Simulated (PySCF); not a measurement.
# Sg⁸⁵⁺: ionisation energy

Sg⁸⁵⁺ [Ar] 3d3 [3d3/2^3, M_J = 3/2] → Sg⁸⁶⁺ [Ar] 3d2 [3d3/2^2, M_J = 2], as a difference of total energies. All numbers are calculated (PySCF 2.14, the two-component X2C-1e Hamiltonian, in an uncontracted even-tempered set (14 s from 37 bohr⁻², ratio 2.8; 13 p from 48 bohr⁻², ratio 2.8; 8 d from 48 bohr⁻², ratio 2.8; 3 f from 150 bohr⁻², ratio 3)). Correlated levels: [Ne] frozen; the 58 highest virtual spinors dropped. "Screened" scales the spin-orbit matrix elements by Boettger's factors to mimic the two-electron term; Breit and QED terms are absent.

```json
{"method": "GHF (spin-free)", "ionisation energy (eV)": "12333.1"}
{"method": "GMP2 (spin-free)", "ionisation energy (eV)": "12333.0"}
{"method": "GHF (screened spin-orbit)", "ionisation energy (eV)": "12549.5"}
{"method": "GMP2 (screened spin-orbit)", "ionisation energy (eV)": "12550.4"}
```

Breit and QED terms and the two-electron picture change are absent.

The spin-free rows relax to the high-spin LS determinant and lack the spin-orbit shift.

The labels give the starting determinants; with spin-orbit coupling the two ends relaxed to ⟨J²⟩ = 3.75, ⟨L²⟩ = 7.63, ⟨S²⟩ = 2.30 and ⟨J²⟩ = 6.00, ⟨L²⟩ = 10.24, ⟨S²⟩ = 1.78.

For comparison: 12540 ± 220 eV (theoretical estimate listed by NIST; NIST Atomic Spectra Database, ionization energies).
